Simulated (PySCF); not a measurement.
Isomers of C7H14O2, mass 130.099 u with the commonest isotopes. The calculation used PBE0/pcSseg-1 in PySCF (dipole) on a GFN2-xTB geometry, gas phase. One conformer each, none proved a minimum here; rigid rotors.

Question: Order these by radius of gyration √(Σ m r²/M), smallest first.
A. `[CH2:1]=[CH:2][C@:3]([CH3:4])([CH2:5][O:6][CH3:7])[O:8][CH3:9]` with C1–C2–C3–C4 -153°, C2–C3–C5–O6 58°, C3–C5–O6–C7 180°, C2–C3–O8–C9 -69°
B. `[CH3:1][O:2][C@H:3]1[CH2:4][CH2:5][C@H:6]([OH:7])[CH2:8][CH2:9]1` with C1–O2–C3–C4 75°, C5–C6–O7–H 54°, O2–C3–C4–C5 61°, C3–C4–C5–C6 59°, C4–C5–C6–O7 63°, C5–C6–C8–C9 57°
C. `[CH3:1][C:2](=[O:3])[C@H:4]([CH3:5])[O:6][CH:7]([CH3:8])[CH3:9]` with C1–C2–C4–C5 101°, C2–C4–O6–C7 -152°, C4–O6–C7–C8 -155°

Answer: B (2.055 Å), A (2.173 Å), C (2.261 Å).

Question: Order these by dipole moment, smallest first.
A. `[CH3:1][C:2](=[O:3])[C@H:4]([CH3:5])[O:6][CH:7]([CH3:8])[CH3:9]` with C1–C2–C4–C5 101°, C2–C4–O6–C7 -152°, C4–O6–C7–C8 -155°
B. `[CH3:1][CH2:2][CH:3]([CH2:4][CH3:5])[O:6][C:7]([CH3:8])=[O:9]` with C1–C2–C3–C4 177°, C2–C3–C4–C5 -177°, C2–C3–O6–C7 124°, C3–O6–C7–C8 180° (3-pentyl acetate)
C. `[CH3:1][CH2:2][C:3](=[O:4])[C@@H:5]([CH3:6])[CH2:7][O:8][CH3:9]` with C1–C2–C3–O4 -1°, C2–C3–C5–C6 145°, C3–C5–C7–O8 67°, C5–C7–O8–C9 -179°
D. `[CH2:1]=[CH:2][C@:3]([CH3:4])([CH2:5][O:6][CH3:7])[O:8][CH3:9]` with C1–C2–C3–C4 -153°, C2–C3–C5–O6 58°, C3–C5–O6–C7 180°, C2–C3–O8–C9 -69°

Answer: D (0.32 D), B (2.01 D), C (2.74 D), A (2.99 D).

Question: Order these by rotational constant C, smallest first.
A. `[CH3:1][C:2](=[O:3])[C@H:4]([CH3:5])[O:6][CH:7]([CH3:8])[CH3:9]` with C1–C2–C4–C5 101°, C2–C4–O6–C7 -152°, C4–O6–C7–C8 -155°
B. `[CH2:1]=[CH:2][C@:3]([CH3:4])([CH2:5][O:6][CH3:7])[O:8][CH3:9]` with C1–C2–C3–C4 -153°, C2–C3–C5–O6 58°, C3–C5–O6–C7 180°, C2–C3–O8–C9 -69°
C. `[CH3:1][CH2:2][C:3](=[O:4])[C@@H:5]([CH3:6])[CH2:7][O:8][CH3:9]` with C1–C2–C3–O4 -1°, C2–C3–C5–C6 145°, C3–C5–C7–O8 67°, C5–C7–O8–C9 -179°
D. `[CH3:1][O:2][C@H:3]1[CH2:4][CH2:5][C@H:6]([OH:7])[CH2:8][CH2:9]1` with C1–O2–C3–C4 75°, C5–C6–O7–H 54°, O2–C3–C4–C5 61°, C3–C4–C5–C6 59°, C4–C5–C6–O7 63°, C5–C6–C8–C9 57°

Answer: C (824.2 MHz), A (871.8 MHz), B (922.2 MHz), D (1021 MHz).

```
               SMILES  point group  Ia (u·Å²)  Ib (u·Å²)  Ic (u·Å²)      κ  μa (D)  μb (D)  μc (D)
 CC(=O)[C@H](C)OC(C)C           C1     192.68     557.47     579.68  -0.96    2.84    0.64    0.70
    C=C[C@](C)(COC)OC           C1     199.52     480.88     548.02  -0.84    0.16    0.27    0.09
       CCC(CC)OC(C)=O      near Cs     305.85     361.97     555.34   0.31    0.99    0.04    1.75
CO[C@H]1CC[C@H](O)CC1           C1     161.68     442.12     495.09  -0.88    0.64    1.90    0.09
  CCC(=O)[C@@H](C)COC           C1     277.72     427.58     613.20  -0.28    2.30    0.30    1.47
```

Timing: 5 timed runs behind this (PBE0/pcSseg-1 NMR shielding; inputs of 23 atoms) took 43 to 64 s of wall time each (median 48 s), on one thread of Arm Neoverse V1 (where recorded). Some hosts were shared, so the times are rough.
